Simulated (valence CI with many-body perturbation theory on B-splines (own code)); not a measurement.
## Pa52+: fill in the table

Level of theory: configuration interaction combined with many-body perturbation theory (CI+MBPT): three valence electrons over a frozen Dirac-Fock core [Kr], radial functions for each j: 7 s, 7 p, 8 d, 6 f, 4 g, 1 h, with the one-electron correlation potential Σ1 (screened to all orders), the two-electron term Σ2, the three-electron term Σ3, Breit, model QED; selected single and double excitations, second order for the rest, scaled by the run's own slope (own B-spline code, finite nucleus).

The last digits are not significant, and no measured levels were compared; by estimate large intervals hold to a few tenths of a per cent, small ones and those within an open d or f shell to about a per cent. The list stops below the first excitations out of the core.

| Level | E (cm⁻¹) |
| --- | --- |
| (4d3/2^3) J=3/2 | 0 |
| (4d3/2^2 4d5/2) J=5/2 [a] | 411690 |
| (4d3/2^2 4d5/2) J=3/2 | ? |
| (4d3/2^2 4d5/2) J=9/2 | 456460 |
| (4d3/2^2 4d5/2) J=7/2 | 457310 |
| (4d3/2^2 4d5/2) J=1/2 | 458620 |
| (4d3/2^2 4d5/2) J=5/2 [b] | 558180 |
| (4d3/2 4d5/2^2) J=7/2 [a] | 860570 |
| (4d3/2 4d5/2^2) J=9/2 | ? |
| (4d3/2 4d5/2^2) J=3/2 [a] | 900530 |
| (4d3/2 4d5/2^2) J=1/2 | ? |
| (4d3/2 4d5/2^2) J=5/2 [a] | 915450 |
| (4d3/2 4d5/2^2) J=11/2 | 923410 |
| (4d3/2 4d5/2^2) J=5/2 [b] | 957980 |
| (4d3/2 4d5/2^2) J=7/2 [b] | ? |
| (4d3/2 4d5/2^2) J=3/2 [b] | ? |
| (4d5/2^3) J=9/2 | 1331700 |
| (4d5/2^3) J=3/2 | 1385500 |
| (4d5/2^3) J=5/2 | ? |

Levels are named by their leading jj configuration (3d3/2^4 stands for four electrons in 3d with j = 3/2), which in mixed levels can hold well under half, so a name can repeat and another be missing. Letters in brackets count levels of one name in rising energy.

**Question.** The levels stand in rising order. What does the calculation give for the missing energies?

**Answer.** (4d3/2^2 4d5/2) J=3/2 434960; (4d3/2 4d5/2^2) J=9/2 883210; (4d3/2 4d5/2^2) J=1/2 913620; (4d3/2 4d5/2^2) J=7/2 [b] 958080; (4d3/2 4d5/2^2) J=3/2 [b] 1043600; (4d5/2^3) J=5/2 1428200.

Run time: the calculation behind this took 29 s of wall time on one thread of Intel Xeon at 2.3 GHz. The host was shared with other jobs, which can slow a run.
